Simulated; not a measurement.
Reactions of `[SiH3]C[NH][GaH2]`.

Program: an electronic-structure code. Geometries: PBE0-D4/def2-TZVP. ΔE: electronic, gas phase. CCSD(T)/CBS is the MP2 limit (def2-TZVPP, def2-QZVPP) plus CCSD(T) − MP2 in def2-TZVPP, frozen cores. This one scheme is used for every species. Functionals use def2-TZVPP. B3LYP here is the variant with VWN-RPA as its local correlation; programs differ in this. For Ga, Ge, Se outer-core shells are correlated without core-valence functions, which leaves a few kJ/mol of doubt a bond. Scalar relativity is left out up to krypton. One conformer a species, not always the lowest. Close contacts that the SMILES don't draw, and that count in the energies: Ga···F 2.18 Å in `FCB[O][GaH2]`.

```tsv
reaction	CCSD(T)/CBS(def2) (kcal/mol)
`[SiH3]C[NH][GaH2]` + `NC(N)(F)F` → `NC(F)(F)N[SiH3]` + `C[NH][GaH2]`	?
`[SiH3]C[NH][GaH2]` + `C[SiH2]O` → `C[SiH2][O][GaH2]` + `NC[SiH3]`	-5.8
`[SiH3]C[NH][GaH2]` + `OB1N[SiH2]1` → `[SiH3]OB1N[SiH2]1` + `C[NH][GaH2]`	-26.3
`[SiH3]C[NH][GaH2]` + CH₄ → `CC[NH][GaH2]` + SiH₄	6.0
`[SiH3]C[NH][GaH2]` + `OBCF` → `FCB[O][GaH2]` + `NC[SiH3]`	?
`[SiH3]C[NH][GaH2]` + `OB[SiH3]` → `[SiH3]BOC[SiH3]` + `[NH2][GaH2]`	4.1
`[SiH3]C[NH][GaH2]` + `BO` → `B[O][GaH2]` + `NC[SiH3]`	0.2
`[SiH3]C[NH][GaH2]` → `C[N]([SiH3])[GaH2]`	?
`[SiH3]C[NH][GaH2]` + `C[SeH]` → `C[Se][GaH2]` + `NC[SiH3]`	-13.4
`[SiH3]C[NH][GaH2]` + `[CH3][GeH3]` → `[GaH2][CH2][GeH3]` + `NC[SiH3]`	14.4
```

Problem. Fill in the missing values. (An estimate is asked.)

Solution. Computed: `[SiH3]C[NH][GaH2]` + `NC(N)(F)F` → `NC(F)(F)N[SiH3]` + `C[NH][GaH2]`: -13.7 kcal/mol; `[SiH3]C[NH][GaH2]` + `OBCF` → `FCB[O][GaH2]` + `NC[SiH3]`: -13.5 kcal/mol; `[SiH3]C[NH][GaH2]` → `C[N]([SiH3])[GaH2]`: -15.5 kcal/mol.

Largest T1 diagnostic: 0.016, for `B[O][GaH2]`.

Wall times of runs on species here (5 to 14 atoms): PBE0-D4/def2-TZVPP single point (24 runs), 0.25 to 9.6 s each; MP2/def2-QZVPP single point (18 runs), 7.5 to 61 s each; PBE0-D4/def2-TZVP relaxation (24 runs), 0.85 s to 1.8 min each; PBE0-D4/def2-TZVP vibrational analysis (21 runs), 1.7 s to 5.7 min each. They ran on 2 to 4 threads of various AMD EPYC, Arm Neoverse and Intel Xeon processors (where recorded). Some hosts were shared with other jobs. The program was a development build.
